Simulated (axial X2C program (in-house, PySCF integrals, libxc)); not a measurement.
Ω levels of CfSH⁺ from open-shell CI on f10 s0

Calculated with an in-house all-electron X2C program for linear molecules (integrals from PySCF): two-component X2C with atomic mean-field Coulomb and Gaunt terms, basis Cf dyall-v3z, S dyall-v3z, H dyall-v3z (cores contracted in-house). Orbitals come from Hartree–Fock averaged over the configuration Cf f10 s0; CI then distributes these electrons over the f, s shells of Cf.

Cf–S–H held linear, bonds 2.482 and 1.340 Å (the second held) (near the minimum of the configuration average).

Active spinors (ω > 0):

```json
{"shell": "f", "ω": "5/2", "ε (eV)": "-12.46", "character": "100% Cf f"}
{"shell": "f", "ω": "3/2", "ε (eV)": "-12.37", "character": "100% Cf f"}
{"shell": "f", "ω": "1/2", "ε (eV)": "-12.31", "character": "99% Cf f"}
{"shell": "f", "ω": "7/2", "ε (eV)": "-10.88", "character": "100% Cf f"}
{"shell": "f", "ω": "5/2", "ε (eV)": "-10.81", "character": "100% Cf f"}
{"shell": "f", "ω": "3/2", "ε (eV)": "-10.73", "character": "99% Cf f"}
{"shell": "f", "ω": "1/2", "ε (eV)": "-10.71", "character": "99% Cf f"}
{"shell": "s", "ω": "1/2", "ε (eV)": "-5.11", "character": "76% Cf s, 16% Cf p, 4% Cf d"}
```

Lowest levels of this model:

```tsv
Ω	energy (cm⁻¹)	g∥	configuration
7	0	17.19	100% f10
8	69	19.63	100% f10
6	129	14.69	100% f10
5	281	12.21	100% f10
0	355	0.00	100% f10
1	367	2.47	100% f10
4	379	9.77	100% f10
2	394	4.92	100% f10
3	410	7.35	100% f10
7	8434	16.32	100% f10
6	8522	14.03	100% f10
5	8617	11.62	100% f10
4	8702	9.25	100% f10
3	8762	6.95	100% f10
2	8798	4.66	100% f10
1	8813	2.34	100% f10
0	8817	0.00	100% f10
6	12378	13.09	100% f10
5	12438	10.66	100% f10
4	12455	8.21	100% f10
3	12519	5.85	100% f10
2	12601	3.54	100% f10
1	12678	1.23	100% f10
0	12739	0.00	100% f10
0	12791	0.00	100% f10
1	12853	3.37	100% f10
4	12907	9.95	100% f10
5	12916	11.97	100% f10
2	12917	5.59	100% f10
3	12931	7.77	100% f10
```

g∥ is the magnitude of 2⟨Lz + ge Sz⟩ for the +Ω component.

**Question.** From Ω and g∥ of the lowest level, whose 2⟨Lz + ge Sz⟩ is positive, find ⟨Sz⟩ and ⟨Lz⟩ (ge = 2.0023).

**Answer.** Ω = ⟨Lz⟩ + ⟨Sz⟩ = 7 and ⟨Lz⟩ + ge⟨Sz⟩ = 8.595, so ⟨Sz⟩ = 1.59 and ⟨Lz⟩ = 5.41.

Occupations of the active spinors in the lowest level by ω, shell by shell in order of energy: -7/2: 0.02; -5/2: 0.95 0.06; -3/2: 0.90 0.10; -1/2: 0.97 0.94 0.00; 1/2: 0.91 0.16 0.00; 3/2: 1.00 1.00; 5/2: 1.00 1.00; 7/2: 1.00. The leading determinant has weight 0.75 among 173.

This point took 3.5 s on 1 thread of Arm Neoverse V2, on a shared host.

There is no dynamic correlation: spin–orbit spacings and, for f shells, spacings inside one term are the most reliable numbers, splittings between terms come out too wide, and energies between configurations are not reliable, so the lowest level need not be the ground state of the molecule. At most 4 roots were kept for each Ω > 0 (twice that for Ω = 0) within 2.2 eV of the lowest, so higher up levels can be missing between those listed; levels with Ω > 0 are doubly degenerate and listed once, Ω = 0 levels singly. States that fill the shells left empty in the average are placed too high. The molecule was held linear; bending was not examined. Hydrosulfides and their kin are strongly bent in nature, so this linear model does not describe the real molecule.
